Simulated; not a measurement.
**Nudged elastic band run: B16N17O**

input.yaml

```yaml
crystal:
  lattice:
    - [10.04, 0.0, 0.0]
    - [-5.02, 8.694895, 0.0]
    - [0.0, 0.0, 12.0]
  atoms:
    - { symbol: B, position: [-0.00577728, 0.00178056, 0.07614798] }
    - { symbol: "N", position: [0.16089556, 0.08510628, 0.07617695] }
    - { symbol: B, position: [-0.00579883, 0.25176786, 0.07616626] }
    - { symbol: "N", position: [0.16087892, 0.33509379, 0.07629259] }
    - { symbol: B, position: [-0.00575685, 0.50178137, 0.07593582] }
    - { symbol: "N", position: [0.16086169, 0.58512662, 0.07576537] }
    - { symbol: B, position: [-0.00575834, 0.75177794, 0.07603723] }
    - { symbol: "N", position: [0.16089264, 0.83511839, 0.07604182] }
    - { symbol: B, position: [0.24422527, 0.00176079, 0.07613603] }
    - { symbol: "N", position: [0.41089917, 0.08510491, 0.07611737] }
    - { symbol: B, position: [0.2441745, 0.25175083, 0.0762607] }
    - { symbol: "N", position: [0.4109189, 0.33512101, 0.07629574] }
    - { symbol: B, position: [0.24409159, 0.50177598, 0.07627127] }
    - { symbol: "N", position: [0.41094565, 0.58510715, 0.07657974] }
    - { symbol: B, position: [0.24423112, 0.75176504, 0.07602837] }
    - { symbol: "N", position: [0.41090562, 0.83512113, 0.07600154] }
    - { symbol: B, position: [0.49422673, 0.0017619, 0.07609068] }
    - { symbol: "N", position: [0.66088787, 0.08510004, 0.07607603] }
    - { symbol: B, position: [0.49424454, 0.25173408, 0.07615865] }
    - { symbol: "N", position: [0.66089106, 0.33510826, 0.07605315] }
    - { symbol: B, position: [0.49428363, 0.50174119, 0.07612356] }
    - { symbol: "N", position: [0.66090618, 0.58512062, 0.07605911] }
    - { symbol: B, position: [0.49426524, 0.75190803, 0.07631921] }
    - { symbol: "N", position: [0.66091379, 0.83511902, 0.07608353] }
    - { symbol: B, position: [0.74422619, 0.00179166, 0.07610901] }
    - { symbol: "N", position: [0.91087435, 0.08509861, 0.07613326] }
    - { symbol: B, position: [0.74423853, 0.25176203, 0.07606316] }
    - { symbol: "N", position: [0.91086765, 0.33510225, 0.07602989] }
    - { symbol: B, position: [0.74426182, 0.5017606, 0.07602189] }
    - { symbol: "N", position: [0.91087423, 0.58511197, 0.07595691] }
    - { symbol: B, position: [0.74424544, 0.75181575, 0.07608696] }
    - { symbol: "N", position: [0.91088487, 0.83511262, 0.07607907] }
    - { symbol: "N", position: [0.37818185, 0.59070374, 0.3475768], spin: 0.24 }
    - { symbol: O, position: [0.38708691, 0.49304378, 0.39172328], spin: 0.17 }
magnetization:
  spin_polarized: true
basis:
  ecutwfc: 420.0
kpoints:
  mp_grid: { grid: [1, 1, 1] }
hamiltonian:
  xc: pbe
scf:
  occupations: { method: gaussian, width: 0.05 }
  lower_state_search: "off"
neb:
  images: 7
  f_tol: 0.03
  initial_path: idpp
  max_iterations: 11
  optimiser: lbfgs
  final_atoms:
    - { symbol: B, position: [-0.00081727, -0.00176384, 0.06655516] }
    - { symbol: "N", position: [0.16613013, 0.08144859, 0.06675797] }
    - { symbol: B, position: [0.00114899, 0.24821364, 0.08493081] }
    - { symbol: "N", position: [0.16571033, 0.32832689, 0.09675266] }
    - { symbol: B, position: [-0.00519269, 0.49740028, 0.08546242] }
    - { symbol: "N", position: [0.16472619, 0.58664204, 0.0999399] }
    - { symbol: B, position: [-0.00020252, 0.74923271, 0.06849716] }
    - { symbol: "N", position: [0.1672103, 0.8334594, 0.06644157] }
    - { symbol: B, position: [0.25053322, -0.00024174, 0.06593814] }
    - { symbol: "N", position: [0.41759324, 0.08148339, 0.06879876] }
    - { symbol: B, position: [0.24329562, 0.24387867, 0.08857938] }
    - { symbol: "N", position: [0.41293789, 0.32251239, 0.10419044] }
    - { symbol: B, position: [0.25293981, 0.49656668, 0.12443603] }
    - { symbol: "N", position: [0.4204097, 0.58648341, 0.10106106] }
    - { symbol: B, position: [0.25291196, 0.75548962, 0.0794197] }
    - { symbol: "N", position: [0.41684483, 0.8327049, 0.07552261] }
    - { symbol: B, position: [0.50151486, -0.00160024, 0.07066816] }
    - { symbol: "N", position: [0.66751533, 0.08254318, 0.07350941] }
    - { symbol: B, position: [0.50282647, 0.24447259, 0.08488687] }
    - { symbol: "N", position: [0.66722666, 0.33191051, 0.08420402] }
    - { symbol: B, position: [0.50660927, 0.50693074, 0.12248259] }
    - { symbol: "N", position: [0.67058923, 0.58510113, 0.08973866] }
    - { symbol: B, position: [0.50021159, 0.74727536, 0.0835166] }
    - { symbol: "N", position: [0.66751275, 0.83275641, 0.0741081] }
    - { symbol: B, position: [0.7503688, -0.00175887, 0.07218859] }
    - { symbol: "N", position: [0.91711337, 0.08232128, 0.07209122] }
    - { symbol: B, position: [0.7505705, 0.24848715, 0.07985334] }
    - { symbol: "N", position: [0.91722365, 0.33245389, 0.0853396] }
    - { symbol: B, position: [0.74939038, 0.50023564, 0.08297303] }
    - { symbol: "N", position: [0.91626606, 0.58218867, 0.07342418] }
    - { symbol: B, position: [0.75055319, 0.74891702, 0.07552431] }
    - { symbol: "N", position: [0.91721738, 0.83218257, 0.06566939] }
    - { symbol: "N", position: [0.19696591, 0.55399898, 0.21951838] }
    - { symbol: O, position: [0.45747825, 0.39974704, 0.21618634] }
  order_check: false
```

Command:

```bash
$ dft run input.yaml --threads 2 --pin off --max-ram 5120MiB --backend cpu --events-out ev --progress --plain --runs-dir out
```

Output, in part (warnings, iteration lines):

```
NEB end point (image 0): max|allowed force component| = 2.507e-2 eV/Å (the criterion of neb.relax_end_points is 1.000e-2)
NEB end point (image 8): max|allowed force component| = 2.944e-2 eV/Å (the criterion of neb.relax_end_points is 1.000e-2)
NEB iter   1: max|band force component| = 7.214e0 eV/Å  barrier→ = 8.1992 eV  barrier← = 3.1647 eV  Δτ_max = 0.1395 Å  (372 SCF iters)
NEB iter   2: max|band force component| = 5.300e0 eV/Å  barrier→ = 7.9409 eV  barrier← = 2.9064 eV  Δτ_max = 0.2000 Å  (196 SCF iters)
NEB iter   3: max|band force component| = 2.055e1 eV/Å  barrier→ = 7.7947 eV  barrier← = 2.7602 eV  Δτ_max = 0.2000 Å  (114 SCF iters)
NEB iter   4: max|band force component| = 6.817e0 eV/Å  barrier→ = 7.7704 eV  barrier← = 2.7358 eV  Δτ_max = 0.0399 Å  (92 SCF iters)
NEB iter   5: max|band force component| = 4.614e0 eV/Å  barrier→ = 7.7586 eV  barrier← = 2.7241 eV  Δτ_max = 0.1246 Å  (78 SCF iters)
NEB iter   6: max|band force component| = 1.520e1 eV/Å  barrier→ = 7.6901 eV  barrier← = 2.6555 eV  Δτ_max = 0.2000 Å  (92 SCF iters)
NEB iter   7: max|band force component| = 7.696e0 eV/Å  barrier→ = 7.6677 eV  barrier← = 2.6332 eV  Δτ_max = 0.0603 Å  (80 SCF iters)
NEB iter   8: max|band force component| = 6.003e0 eV/Å  barrier→ = 7.6594 eV  barrier← = 2.6248 eV  Δτ_max = 0.2000 Å  (68 SCF iters)
[... lines left out ...]
Error: NEB band did not converge after 11 iterations: max|band force component| = 3.57e0 eV/Å (threshold 3.0e-2); raise `neb.max_iterations` in a new run, which can start from the last band evaluated (`neb.initial_path`, with `crystal.atoms` and `neb.final_atoms` set to its first and last images), …
```

The run ended unconverged. The band didn't meet its force threshold, so its energies are provisional: the largest band force was still 3.57 eV/Å, and over the last iterations the top moved between 7.60 and 7.65 eV. Limits of this set-up: coarse k mesh, slab without dipole correction, a typed lattice constant that wasn't relaxed here.

Final band (atoms are numbered from 1 in the order of the input):

| image | path coordinate (Å) | energy (eV) | N33–O34 (Å) | N6–N33 (Å) | N12–O34 (Å) |
| --- | --- | --- | --- | --- | --- |
| 0 | 0.00 | 0.00 | 1.16 | 3.91 | 4.16 |
| 1 | 0.50 | 0.17 | 1.22 | 3.64 | 3.75 |
| 2 | 1.18 | 0.57 | 1.26 | 3.25 | 3.21 |
| 3 | 1.66 | 5.94 | 1.92 | 3.00 | 3.01 |
| 4 | 2.14 | 7.50 | 2.57 | 2.78 | 2.81 |
| 5 | 2.61 | 7.53 | 2.91 | 2.52 | 2.46 |
| 6 | 3.08 | 7.64 | 3.15 | 2.26 | 2.18 |
| 7 | 3.58 | 6.27 | 3.31 | 1.84 | 1.76 |
| 8 | 4.06 | 5.03 | 3.65 | 1.54 | 1.50 |

The run took 28 min on 2 threads of AMD EPYC 7R43 64-Core Processor (Zen 3) (shared host), peak memory 2.3 GiB.
